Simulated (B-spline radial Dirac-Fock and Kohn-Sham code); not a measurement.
## Binding energies of Hs

System: atomic hassium, [Rn] 5f14 6d6 7s1 7p1 (an excited configuration); nuclear rms radius 5.9666 fm (A = 269).

The run's input, task.json:

```json
{"items": [{
  "Z": 108,
  "q": 0,
  "cfg": [[1, 0, 2], [2, 0, 2], [2, 1, 6], [3, 0, 2], [3, 1, 6], [3, 2, 10], [4, 0, 2], [4, 1, 6], [4, 2, 10], [4, 3, 14], [5, 0, 2], [5, 1, 6], [5, 2, 10], [5, 3, 14], [6, 0, 2], [6, 1, 6], [6, 2, 6], [7, 0, 1], [7, 1, 1]],
  "A": 269,
  "rrms": 5.9666,
  "do": ["binding"]
}]}
```

Command: `python xray_run.py task.json out`

The computed values come from a B-spline atomic structure program: Dirac-Fock energy differences between relaxed states, corrected for Breit and QED terms. Electron correlation is not included. Energies are counted from the vacuum level. Subshells whose hole state is unreliable or did not converge are left out.

All terms are in eV, carry their sign (relaxation lowers the binding energy) and add up to the binding energy; ⟨r⟩ is the mean radius of the orbital in the initial state.

```csv
subshell,−ε (Koopmans),relaxation,Gaunt,retardation,self-energy,vacuum polarisation,binding energy,⟨r⟩ (bohr)
K,174484.2,-127.16,-949.82,92.07,-684.15,223.42,173038.5,0.011
L1,35052.0,-76.75,-127.99,10.78,-126.99,41.47,34772.5,0.043
L2,34009.8,-84.29,-211.74,16.30,-24.21,8.99,33714.8,0.034
L3,25171.4,-73.57,-119.22,31.37,-11.53,-1.10,24997.3,0.047
M1,9394.1,-45.90,-27.51,2.54,-29.55,9.97,9303.7,0.114
M2,8905.9,-48.09,-44.23,2.61,-6.46,2.42,8812.2,0.106
M3,6771.1,-42.22,-24.24,6.73,-3.35,-0.35,6707.7,0.128
M4,6024.2,-46.69,-18.99,2.01,1.53,-0.40,5961.6,0.110
M5,5645.0,-44.96,-13.49,2.18,0.64,-0.36,5589.0,0.116
N1,2677.1,-24.59,-7.00,0.66,-8.33,2.84,2640.7,0.245
N2,2442.9,-25.01,-11.28,0.61,-1.68,0.68,2406.2,0.241
N3,1838.0,-21.90,-5.50,1.73,-0.84,-0.13,1811.3,0.281
N4,1474.8,-22.56,-3.54,0.30,0.48,-0.13,1449.3,0.273
N5,1372.8,-21.74,-2.15,0.37,0.25,-0.12,1349.4,0.285
N6,895.7,-23.29,-0.39,-0.13,0.49,-0.10,872.3,0.265
N7,866.5,-22.85,0.26,-0.11,0.38,-0.10,844.1,0.270
O1,685.9,-12.37,-1.75,0.15,-2.35,0.80,670.4,0.491
O2,582.5,-12.08,-2.79,0.12,-0.42,0.18,567.5,0.502
O3,416.5,-10.21,-1.16,0.43,-0.19,-0.04,405.4,0.583
O4,264.1,-9.53,-0.53,0.04,0.15,-0.04,254.2,0.625
O5,239.5,-9.04,-0.20,0.05,0.09,-0.04,230.3,0.651
O6,60.25,-7.37,0.20,-0.06,0.11,-0.02,53.12,0.790
O7,55.52,-7.13,0.30,-0.05,0.09,-0.02,48.71,0.810
P2,86.06,-4.26,-0.48,0.01,-0.08,0.03,81.29,1.122
P3,53.04,-3.08,-0.13,0.06,-0.01,-0.01,49.87,1.367
"P4,5",11.44,-1.70,0.02,0.00,0.02,-0.01,9.77,2.067
Q1,12.16,-0.72,-0.02,0.00,-0.07,0.02,11.38,2.800
"Q2,3",4.11,-0.09,-0.01,0.00,0.00,0.00,4.00,5.182
```

For the deepest level, K (1s), the Breit terms make up -0.496 % of the binding energy, QED -0.266 % and orbital relaxation -0.073 %.

Spin-orbit splittings: 2p 8717.5 eV, 3p 2104.5 eV, 3d 372.6 eV, 4p 594.9 eV, 4d 99.91 eV, 4f 28.17 eV, 5p 162.1 eV, 5d 23.83 eV.
